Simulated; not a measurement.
The numbers below are computed, except where a source is named.
All-electron atom: Po I in [Xe] 4f14 5d10 6s1 6p5 (not the ground configuration).

Level of theory: Dirac Kohn-Sham, BLYP, spin-unpolarised, spherical densities, point nucleus; open shells fill j = l - 1/2 first (a radial shooting solver on a logarithmic mesh with Libxc functionals).

Energy parts (eV):
part                       energy
total                  -605412.46
kinetic                 711654.25
electron-nucleus      -1537864.75
Hartree                 231904.98
exchange-correlation    -11106.94

Orbitals (lengths in bohr, moments of r in powers of bohr; r(max) is where P^2 peaks):
1s1/2: occ. 2; eigenvalue (eV) -93123.98; r(max) 0.009468; <r^2> 0.0003352; small-component weight 1.03e-01
2s1/2: occ. 2; eigenvalue (eV) -16792.21; r(max) 0.05545; <r^2> 0.005014; small-component weight 2.40e-02
2p1/2: occ. 2; eigenvalue (eV) -16139.01; r(max) 0.04040; <r^2> 0.003516; small-component weight 2.40e-02
2p3/2: occ. 4; eigenvalue (eV) -13681.31; r(max) 0.04835; <r^2> 0.004694; small-component weight 2.10e-02
3s1/2: occ. 2; eigenvalue (eV) -4075.397; r(max) 0.1561; <r^2> 0.03247; small-component weight 8.09e-03
3p1/2: occ. 2; eigenvalue (eV) -3780.458; r(max) 0.1452; <r^2> 0.02944; small-component weight 8.04e-03
3p3/2: occ. 4; eigenvalue (eV) -3228.281; r(max) 0.1612; <r^2> 0.03573; small-component weight 7.15e-03
3d3/2: occ. 4; eigenvalue (eV) -2747.617; r(max) 0.1249; <r^2> 0.02715; small-component weight 7.04e-03
3d5/2: occ. 6; eigenvalue (eV) -2631.051; r(max) 0.1293; <r^2> 0.02885; small-component weight 6.81e-03
4s1/2: occ. 2; eigenvalue (eV) -948.2887; r(max) 0.3500; <r^2> 0.1546; small-component weight 2.82e-03
4p1/2: occ. 2; eigenvalue (eV) -819.5688; r(max) 0.3471; <r^2> 0.1562; small-component weight 2.72e-03
4p3/2: occ. 4; eigenvalue (eV) -682.5441; r(max) 0.3793; <r^2> 0.1867; small-component weight 2.38e-03
4d3/2: occ. 4; eigenvalue (eV) -473.8684; r(max) 0.3696; <r^2> 0.1922; small-component weight 2.17e-03
4d5/2: occ. 6; eigenvalue (eV) -448.3138; r(max) 0.3793; <r^2> 0.2025; small-component weight 2.09e-03
4f5/2: occ. 6; eigenvalue (eV) -176.8864; r(max) 0.3324; <r^2> 0.2162; small-component weight 1.73e-03
5s1/2: occ. 2; eigenvalue (eV) -172.4492; r(max) 0.7537; <r^2> 0.7341; small-component weight 7.91e-04
4f7/2: occ. 8; eigenvalue (eV) -170.9083; r(max) 0.3368; <r^2> 0.2223; small-component weight 1.70e-03
5p1/2: occ. 2; eigenvalue (eV) -127.1326; r(max) 0.7866; <r^2> 0.8309; small-component weight 7.03e-04
5p3/2: occ. 4; eigenvalue (eV) -99.9057; r(max) 0.8619; <r^2> 1.009; small-component weight 5.92e-04
5d3/2: occ. 4; eigenvalue (eV) -36.1511; r(max) 0.9814; <r^2> 1.525; small-component weight 4.03e-04
5d5/2: occ. 6; eigenvalue (eV) -32.6914; r(max) 1.011; <r^2> 1.634; small-component weight 3.79e-04
6s1/2: occ. 1; eigenvalue (eV) -17.4806; r(max) 1.779; <r^2> 4.692; small-component weight 1.36e-04
6p1/2: occ. 2; eigenvalue (eV) -7.8668; r(max) 2.071; <r^2> 7.190; small-component weight 8.84e-05
6p3/2: occ. 3; eigenvalue (eV) -5.3094; r(max) 2.360; <r^2> 9.743; small-component weight 6.46e-05

The highest occupied level is 6p3/2 at -5.309 eV. Summed over all electrons, <r^2> = 78.38 bohr^2, which gives a Langevin (diamagnetic) susceptibility term of -62.1 x 10^-6 cm^3/mol.

Run time: the calculation behind this needed 0.14 s of wall time on one thread (processor not recorded).
